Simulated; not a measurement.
Ideal-gas functions of AlH2IO (`[OH][AlH][I]`) at 800 K and 1 bar, from a frequency run at PBE0-D4/def2-TZVP.

Molar mass 171.9 g/mol, point group Cs (symmetry number 1), electronic degeneracy 1, moments of inertia 22.503, 282.345, 304.848 u Å². Harmonic wavenumbers (cm⁻¹, unscaled): 162, 344, 371, 477, 596, 676, 875, 1999, 3956.

Use S(trans) = R[1.5 ln M + 2.5 ln T − 1.1517]; rotational temperatures θ = 24.2544 K / I; S(rot) = R[ln(√π/σ · √(T³/θAθBθC)) + 1.5]; for each mode x = 1.438777 ν̃/T, S = R[x/(eˣ − 1) − ln(1 − e⁻ˣ)] and H = RT x/(eˣ − 1); 1 cm⁻¹ = 0.0119627 kJ/mol; R = 8.31446 J/(mol·K).

Task: By hand: the entropy, in J/(mol·K).

Result: Translation 193.6. Rotation: θ = 1.0778, 0.0859, 0.0796 K, giving 121.0. Vibration, mode by mode: 18.60, 12.44, 11.83, 9.84, 8.12, 7.18, 5.35, 1.08, 0.05, in all 74.5. Electronic 0.0. Sum 389.1 J/(mol·K).

Task: By hand: H − E and G − E in kJ/mol, counted from the electronic energy.

Result: Zero-point energy ½ × 9456 × 0.0119627 = 56.6; thermal vibration 30.0; translation, rotation and pV give 4 RT = 26.6. H − E = 113.2 kJ/mol, and G − E = 113.2 − 800 × 389.1/1000 = -198.1 kJ/mol.

Vibration gives 19 % of the entropy. The sum counts one conformer and one mirror image; others add a mixing term.

Wall times of runs on this molecule (5 atoms): PBE0-D4/def2-TZVP relaxation, 11 s; PBE0-D4/def2-TZVP vibrational analysis, 38 s. They ran on 2 threads of Intel Xeon Platinum 8375C. The hosts were shared, so the times are rough. The program was a development build.
